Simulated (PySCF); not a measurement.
SMILES C=C1C=CC(C=S)=C1, C7H6S

Molfile (atoms numbered from 1):
```
C7H6S
     RDKit          3D

 14 14  0  0  0  0  0  0  0  0999 V2000
    2.4561   -0.4101   -0.4207 C   0  0  0  0  0  0  0  0  0  0  0  0
    1.1791   -0.2301   -0.0612 C   0  0  0  0  0  0  0  0  0  0  0  0
    0.5957   -0.4237    1.2681 C   0  0  0  0  0  0  0  0  0  0  0  0
   -0.7120   -0.1389    1.2089 C   0  0  0  0  0  0  0  0  0  0  0  0
   -1.0522    0.2562   -0.1636 C   0  0  0  0  0  0  0  0  0  0  0  0
   -2.3429    0.6306   -0.6158 C   0  0  0  0  0  0  0  0  0  0  0  0
   -3.6775    0.6843    0.3259 S   0  0  0  0  0  0  0  0  0  0  0  0
    0.0881    0.1985   -0.9167 C   0  0  0  0  0  0  0  0  0  0  0  0
    3.2008   -0.7325    0.2878 H   0  0  0  0  0  0  0  0  0  0  0  0
    2.7858   -0.2394   -1.4322 H   0  0  0  0  0  0  0  0  0  0  0  0
    1.1615   -0.7429    2.1229 H   0  0  0  0  0  0  0  0  0  0  0  0
   -1.4349   -0.1764    2.0019 H   0  0  0  0  0  0  0  0  0  0  0  0
   -2.4342    0.8977   -1.6657 H   0  0  0  0  0  0  0  0  0  0  0  0
    0.1860    0.4262   -1.9618 H   0  0  0  0  0  0  0  0  0  0  0  0
  1  2  2  0
  2  3  1  0
  3  4  2  0
  4  5  1  0
  5  6  1  0
  6  7  2  0
  5  8  2  0
  8  2  1  0
  1  9  1  0
  1 10  1  0
  3 11  1  0
  4 12  1  0
  6 13  1  0
  8 14  1  0
M  END
```

Method: TDDFT wB97X-D/def2-SVPD excited states, vertical, gas phase (PySCF). Geometry: GFN2-xTB.

Task: Give the one- and two-photon strengths of the lowest singlets.

Result: δ for parallel linear polarisation; σ at the peak of a Lorentzian of half width 0.1 eV, single beam; Ω is circular over linear.
```csv
state,E (eV),f,photon λ (nm),δ (au),σ (GM),Ω,main
S1,2.10,0.000,1178,0.36,0.00,1.50,"HOMO→LUMO 0.83, HOMO→LUMO+1 0.16"
S2,3.23,0.051,768,4.95,0.02,1.38,"HOMO−1→LUMO 0.82, HOMO−2→LUMO 0.12"
S3,4.39,0.509,565,37.2,0.26,0.72,"HOMO−2→LUMO 0.84, HOMO−1→LUMO 0.09"
S4,4.65,0.000,534,3.81,0.03,1.50,"HOMO→LUMO+1 0.81, HOMO→LUMO 0.16"
S5,4.73,0.315,524,2140,17.55,0.69,HOMO−1→LUMO+1 0.91
```

Among these, the strongest one-photon state is S3, the strongest two-photon state S5, with a dipole change of 1.1 D (relaxed, norm of the difference vector).

The PySCF run behind this (14 atoms in its input) took 54 s (wall time) on one thread of Arm Neoverse V2. The host was shared with other jobs.
